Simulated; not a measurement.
Input (MP2/def2-TZVP):

Input:
```yaml
crystal:
  periodic: [false, false, false]
  atoms:
    - {symbol: Al, position_ang: [-0.15526539, -0.72569440, -0.28210757]}
    - {symbol: C, position_ang: [0.39017292, 1.03799155, 0.41475884]}
    - {symbol: H, position_ang: [-0.08535335, 1.20433579, 1.38767278]}
    - {symbol: H, position_ang: [0.02484031, 1.82089132, -0.25900463]}
    - {symbol: H, position_ang: [1.46645436, 1.16248934, 0.53339726]}
    - {symbol: H, position_ang: [-1.72852874, -0.98163855, -0.48322008]}
basis:
  gaussian:
    orbitals: def2-TZVP
magnetization: {spin_polarized: true, initial_magnetization: 1}
correlation: {method: mp2, electrons: outside_noble_gas}
relax: {f_tol: 0.003, max_steps: 100}
```

End of the output:

```
second order -6.33285391 eV of doubles, -0.00000000 eV of singles
the calculation of the forces begins
relax step   3: F+E_penalty+E_count = -7682.51709708 eV  Δ(F+E_penalty+E_count) = -8.517e-5 eV  max|allowed force component| = 6.451e-3 eV/Å  Δτ_max = 0.0037 Å  (34 SCF iters, accepted)
these checks for a lower state are left out or cut short: starts, cluster_reference, orbital_swaps, neighbouring_geometries, increment
integrals: 0.04 GiB planned
691 factors; integrals over basis functions are off by at most 5.7e-4 eV
mean field: 0.19 GiB planned
mean field -7676.18422803 eV, -282.0945672756 hartree, gradient 2.0e-6 eV, S^2 0.754045; 0 other end points of the search recorded, 0 dependent functions left out
6 core orbitals not correlated
reference -7676.18422803 eV, -282.0945672756 hartree; 6, 5 occupied and 80, 81 virtual orbitals, 691 factors
densities: 0.20 GiB planned
second order -6.33287703 eV of doubles, -0.00000000 eV of singles
the calculation of the forces begins
relax step   4: F+E_penalty+E_count = -7682.51710506 eV  Δ(F+E_penalty+E_count) = -7.985e-6 eV  max|allowed force component| = 3.489e-3 eV/Å  Δτ_max = 0.0019 Å  (26 SCF iters, accepted)
these checks for a lower state are left out or cut short: starts, cluster_reference, orbital_swaps, neighbouring_geometries, increment
integrals: 0.04 GiB planned
691 factors; integrals over basis functions are off by at most 5.7e-4 eV
mean field: 0.19 GiB planned
mean field -7676.18421737 eV, -282.0945668838 hartree, gradient 4.0e-6 eV, S^2 0.754046; 0 other end points of the search recorded, 0 dependent functions left out
6 core orbitals not correlated
reference -7676.18421737 eV, -282.0945668838 hartree; 6, 5 occupied and 80, 81 virtual orbitals, 691 factors
densities: 0.20 GiB planned
second order -6.33288838 eV of doubles, -0.00000000 eV of singles
the calculation of the forces begins
relax step   5: F+E_penalty+E_count = -7682.51710575 eV  Δ(F+E_penalty+E_count) = -6.884e-7 eV  max|allowed force component| = 1.531e-3 eV/Å  Δτ_max = 0.0003 Å  (24 SCF iters, accepted)
these checks for a lower state are left out or cut short: cluster_reference
integrals: 0.04 GiB planned
691 factors; integrals over basis functions are off by at most 5.7e-4 eV
mean field: 0.19 GiB planned
mean field evaluation 64: about -7676.1842 eV, gradient 4.0e-6 eV
mean field -7676.18421737 eV, -282.0945668838 hartree, gradient 4.0e-6 eV, S^2 0.754046; 1 other end points of the search recorded, 0 dependent functions left out
6 core orbitals not correlated
reference -7676.18421737 eV, -282.0945668838 hartree; 6, 5 occupied and 80, 81 virtual orbitals, 691 factors
densities: 0.20 GiB planned
second order -6.33288838 eV of doubles, -0.00000000 eV of singles
the calculation of the forces begins
Total energy: -7682.51710575 eV, -282.3272962391 hartree
Atom 0 at    -0.162814    -0.721394    -0.281002 Å, force    -0.000129    -0.000295    -0.000119 eV/Å
Atom 1 at     0.387257     1.036620     0.414050 Å, force     0.001531    -0.000068     0.000077 eV/Å
Atom 2 at    -0.082226     1.211617     1.387818 Å, force    -0.000076     0.000151     0.000377 eV/Å
Atom 3 at     0.027641     1.826347    -0.253984 Å, force    -0.000038     0.000364    -0.000192 eV/Å
Atom 4 at     1.464426     1.155286     0.530564 Å, force    -0.001296    -0.000084    -0.000118 eV/Å
Atom 5 at    -1.721964    -0.990101    -0.485949 Å, force     0.000009    -0.000067    -0.000024 eV/Å
Dipole moment:     0.090232     0.072668     0.033247 e Å
Checks for a lower state left out: cluster_reference
```

It need not be the lowest isomer of its formula.
